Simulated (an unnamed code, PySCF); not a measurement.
Reaction 4 R1 + R2 → 2 P1 + P2 + 2 P3, each structure at its B3LYP-D3(BJ)/def2-TZVP stationary point, reached from a drawn start (curvature not checked).
R1, H2 (SMILES [H][H]) (charge 0, multiplicity 1):
```xyz
2

H      0.00000     0.00000     0.37199
H      0.00000     0.00000    -0.37199
```
P1: HCl (SMILES Cl), charge 0, multiplicity 1.
P2: NH3 (SMILES N), charge 0, multiplicity 1.
P3: SiH4 (SMILES [SiH4]), charge 0, multiplicity 1.
R2, Cl2H5NSi2 (SMILES [SiH3]N[SiH](Cl)Cl) (charge 0, multiplicity 1, Z-matrix in Å and degrees):
```
N
H 1 1.0123
Si 1 1.7003 2 115.33
Si 1 1.7403 2 116.48 3 171.76
H 3 1.4653 1 110.41 2 -156.07
H 4 1.4782 1 106.42 2 178.54
H 4 1.4806 6 110.30 1 119.75
H 4 1.4812 6 109.62 7 119.11
Cl 3 2.0553 5 110.33 1 -120.31
Cl 3 2.0625 5 107.07 1 123.39
```

P less R. No zero-point or thermal terms. One arrangement of each flexible species, with no search for the lowest.

Frozen-core correlation throughout. CBS: X⁻³ extrapolation of the correlation energy, Hartree–Fock from the larger set.

The values were computed with the unnamed code; PySCF for the D3/D4 terms. All values are computed, each at the level named.

Q: What is the computed reaction energy (MP2/cc-pV(T+d)Z)?

A: 255 kJ/mol

Q: What reaction energy does MP2/CBS(cc-pV(T+d)Z, cc-pV(Q+d)Z) + ΔCCSD(T)/cc-pV(T+d)Z give?

A: 234 kJ/mol

Q: Predict the reaction energy from CAM-B3LYP-D3(BJ)/def2-TZVPP.

A: 216 kJ/mol
